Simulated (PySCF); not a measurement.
Correlation energy of Ti (titanium, neutral)

[Ar] 3d2 4s1 4p1, one real determinant (an excited configuration). Computed with PySCF 2.14 in def2-TZVPPD, with no relativity, point nucleus. Frozen: [Ne]; 12 electrons correlated.

```csv
level,correlation energy (mhartree)
CCSD,-281.10
(T),-6.71
CCSD(T),-287.81
```

Diagnostics: T1 = 0.013, D1 = 0.0473, largest double amplitude 0.058.

The real determinant used has ⟨L²⟩ near 14 against 20 for a pure G term, so it mixes terms.

Cost of the coupled-cluster step: roughly 26 core-seconds, for 12 correlated electrons.

The reference is one real determinant that mixes LS terms of this configuration.

This basis was not built for core-valence correlation, so the inner-shell part is incomplete.
